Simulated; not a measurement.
CrO$_{3}$ (SMILES [O]=[Cr](=[O])=[O]), singlet, at a GFN2-xTB geometry (such geometries of metal compounds can be far from the true shape).

The program was given this input:
Input:
```yaml
crystal:
  periodic: [false, false, false]
  atoms:
    - {symbol: Cr, position_ang: [-0.00000000, -0.00000000, -0.00000000]}
    - {symbol: O, position_ang: [-1.07077093, -1.11835431, -0.13016836]}
    - {symbol: O, position_ang: [-0.05729490, 1.24258645, -0.93107827]}
    - {symbol: O, position_ang: [1.12806583, -0.12423215, 1.06124663]}
basis:
  gaussian:
    orbitals: 6-31G__.json
hamiltonian:
  xc: {name: BHLYP}
accuracy: high
```
The basis file holds 6-31G** in the JSON format of the Basis Set Exchange, with Cartesian d functions (six per shell) and spherical f functions (seven per shell).

Task: Give the number of basis functions at the level BHLYP/6-31G**.

Result: 81

Task: What is the computed total energy (BHLYP/6-31G**)?

Result: -1269.7640 Eh
